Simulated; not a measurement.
Reactions of BrClH3NSi (`N[SiH](Cl)Br`).

Computed with an electronic-structure code on PBE0-D4/def2-TZVP structures; ΔE is electronic, products minus reactants. CBS: MP2 limit from def2 TZ/QZ plus the TZ coupled-cluster correction, frozen cores. This one scheme is used for every species. Functionals use def2-TZVPP. B3LYP here is the variant with VWN-RPA as its local correlation; programs differ in this. Open shells (•) are unrestricted, without spin–orbit coupling. def2 core potentials past Kr. For Br, In outer-core shells are correlated without core-valence functions, which leaves a few kJ/mol of doubt a bond. Scalar relativity is left out up to krypton. Each species was taken in one conformer, which may not be the lowest.

| reaction | CCSD/CBS(def2) (kJ/mol) | B3LYP-D4 (kJ/mol) | HF/CBS(def2) (kJ/mol) | CCSD(T)/CBS(def2) (kJ/mol) |
| --- | --- | --- | --- | --- |
| `N[SiH](Cl)Br` + H–F → `N[SiH](F)Cl` + HBr | -54 | -58 | -75 | -51 |
| `N[SiH](Cl)Br` + `N[SiH2]S[SiH](N)F` → `N[SiH2]S[SiH](N)Cl` + `N[SiH](F)Br` | -4 | -5 | -3 | -5 |
| `N[SiH](Cl)Br` + `[SiH3][SiH2]CCl` → `N[SiH]([SiH3])Cl` + `ClC[SiH2]Br` | 5 | 5 | 3 | 5 |
| `N[SiH](Cl)Br` + `[OH]`• → `N[Si](Cl)Br`• + H₂O | -116 | -124 | -43 | -124 |
| `N[SiH](Cl)Br` + `CF` → `N[SiH](Br)CF` + HCl | 116 | 113 | 127 | 115 |
| `N[SiH](Cl)Br` + `C=N` → `C=N[SiH](N)Cl` + HBr | 47 | 41 | 43 | 47 |
| `N[SiH](Cl)Br` + `[F][In]([SH])[SH]` → `N[SiH](F)Cl` + `[SH][In]([SH])[Br]` | -136 | -130 | -154 | -132 |
| `N[SiH](Cl)Br` + `N[SiH2]N` → `N[SiH2]N[SiH](N)Cl` + HBr | 15 | 8 | 19 | 13 |
| `N[SiH](Cl)Br` + `CC(C)F` → `C[SiH](Cl)Br` + `CC(N)F` | 56 | 52 | 60 | 55 |

Largest T1 diagnostic: 0.015, for `[F][In]([SH])[SH]`.

Wall times of runs on species here (2 to 14 atoms): PBE0-D4/def2-TZVPP single point (25 runs), 0.15 to 5.5 s each on 2 to 4 threads, plus one NVIDIA H100 GPU for 3 of the runs; PBE0-D4/def2-TZVP vibrational analysis (19 runs), 0.8 s to 3.4 min each on 2 to 4 threads. They ran on various AMD EPYC, Arm Neoverse and Intel Xeon processors (where recorded). Some hosts and some GPUs were shared with other jobs. The program was a development build.
